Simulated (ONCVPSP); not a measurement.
# palladium (Pd) ONCV: all-electron and pseudo phase curves

* Element: Pd (Z = 46)
* Generator: ONCVPSP 4.0.1
* Type: optimised norm-conserving Vanderbilt (ONCV)
* Functional: BLYP
* Relativity: fully relativistic
* Frozen core: [Ar] 3d10
* Valence charge: 18
* Reference configuration: 4s2 4p6 4d10
* Partial waves: 4s: rc 1.30 bohr, ncon 3, nbas 6, qcut 8.2 1/bohr, 2 projectors, debl 1.1 Ha; 4p: rc 1.60 bohr, ncon 3, nbas 7, qcut 8.2 1/bohr, 2 projectors, debl 0.8 Ha; 4d: rc 1.45 bohr, ncon 5, nbas 8, qcut 7 1/bohr, 2 projectors, debl 1.1 Ha
* Local potential: polynomial inside 0.90 bohr (lpopt 3, dvloc0 0 Ha)
* Core correction: polynomial model core, fcfact 0.3

Open shells are filled in proportion to 2j + 1.

In the s channel the program set the typed energies aside and used -3.135, 0.250 Ha. In the p channel the program set the typed energies aside and used -1.829, 0.250 Ha (j = l + 1/2; the other j can differ).

The phase is arctan(r·R′/R) of the radial function R(r), unwrapped; energies in Ha, scanned from -5 to 5 Ha. A pole is an energy at which the radial function vanishes at the test radius. The pseudo phase is shifted by a multiple of π to meet the all-electron one at the reference energy, and phase errors are pseudo minus all-electron; the curves can meet again beyond the range given. Levels narrower than the energy grid can be missing from the lists of poles.

**Question.** For each channel, where are the poles, and over which energies does the pseudopotential scatter like the atom?

**Answer.**

| channel | radius (bohr) | reference energy (Ha) | poles, all-electron | poles, pseudo | unbroken range about the reference energy with phases within 0.05 rad | phase error 1 Ha above the reference energy (rad) |
| --- | --- | --- | --- | --- | --- | --- |
| s | 1.32 | -3.13 | -1.72 | -1.72 | the whole range | -0.000 |
| p3/2 | 1.63 | -1.83 | -1.24 | -1.24 | the whole range | -0.000 |
| p1/2 | 1.63 | -1.99 | -1.48 | -1.48 | the whole range | -0.000 |
| d5/2 | 1.47 | -0.14 | 1.64 | 1.64 | the whole range | +0.000 |
| d3/2 | 1.47 | -0.16 | 1.58 | 1.58 | the whole range | +0.000 |

Phases in the p1/2 channel:

```
E (Ha)  all-electron  pseudo
 -4.96         1.269   1.268
 -4.72         1.251   1.251
 -4.48         1.231   1.231
 -4.24         1.206   1.206
 -4.00         1.173   1.173
 -3.76         1.131   1.131
 -3.52         1.071   1.071
 -3.28         0.981   0.981
 -3.04         0.828   0.827
 -2.80         0.525   0.525
 -2.56        -0.097  -0.097
 -2.32        -0.826  -0.826
 -2.08        -1.222  -1.222
 -1.84        -1.416  -1.416
 -1.60        -1.528  -1.528
 -1.36        -1.604  -1.604
 -1.12        -1.661  -1.661
 -0.88        -1.708  -1.708
 -0.64        -1.751  -1.751
 -0.40        -1.792  -1.792
 -0.16        -1.833  -1.833
  0.08        -1.878  -1.878
  0.32        -1.929  -1.929
  0.56        -1.988  -1.988
  0.80        -2.061  -2.061
  1.04        -2.155  -2.155
  1.28        -2.280  -2.280
  1.52        -2.452  -2.453
  1.76        -2.691  -2.693
  2.00        -3.003  -3.007
  2.24        -3.352  -3.357
  2.48        -3.665  -3.671
  2.72        -3.905  -3.911
  2.96        -4.077  -4.082
  3.20        -4.200  -4.205
  3.44        -4.291  -4.296
  3.68        -4.360  -4.365
  3.92        -4.414  -4.419
  4.16        -4.457  -4.462
  4.40        -4.493  -4.498
  4.64        -4.522  -4.528
  4.88        -4.548  -4.554
```

The ONCVPSP run behind this took 10 s of wall time on one thread (processor not recorded).
